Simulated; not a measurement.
The seaborgium ion Sg+, configuration [Rn] 5f12.5 6d4.5 7s2 (fractional occupations, a model configuration). All-electron calculation, scalar-relativistic Kohn-Sham, PBE, spin-unpolarised, spherical densities, finite nucleus; Fermi nuclear charge, rms radius 5.97 fm (estimated from 0.836 A^(1/3) + 0.57 fm). Program: a radial shooting solver on a logarithmic mesh with Libxc functionals.

Unscreened Slater integrals over Kohn-Sham orbitals (cm^-1).

| integral | value |
|---|---|
| F0(6d,6d) | 98429 |
| F2(6d,6d) | 51776 |
| F4(6d,6d) | 34368 |
| F0(6d,7s) | 81806 |
| G2(6d,7s) | 30006 |
| F0(6d,5f) | 124200 |
| F2(6d,5f) | 36201 |
| F4(6d,5f) | 17977 |
| G1(6d,5f) | 13848 |
| G3(6d,5f) | 11805 |
| G5(6d,5f) | 9333.9 |
| F0(6d,6p) | 115230 |
| F2(6d,6p) | 54768 |
| G1(6d,6p) | 60096 |
| G3(6d,6p) | 37695 |
| F0(7s,7s) | 73262 |
| F0(7s,5f) | 93329 |
| G3(7s,5f) | 4168.7 |
| F0(7s,6p) | 89122 |
| G1(7s,6p) | 9799.7 |
| F0(5f,5f) | 236870 |
| F2(5f,5f) | 119950 |
| F4(5f,5f) | 79497 |
| F6(5f,5f) | 58865 |
| F0(5f,6p) | 172750 |
| F2(5f,6p) | 71354 |
| G2(5f,6p) | 37888 |
| G4(5f,6p) | 29451 |
| F0(6p,6p) | 148210 |
| F2(6p,6p) | 81189 |

Derived for the open shells (J is the average intra-shell exchange parameter used in DFT+U). 5f: F4/F2 = 0.663, F6/F2 = 0.491, J = (286 F2 + 195 F4 + 250 F6)/6435 = 10030 cm^-1. 6d: Racah B = F2/49 - 5 F4/441 = 667.0 cm^-1, C = 35 F4/441 = 2728 cm^-1, C/B = 4.09, F4/F2 = 0.664, J = (F2 + F4)/14 = 6153 cm^-1.

Cost: the run behind this took 0.16 s on one thread (processor not recorded).
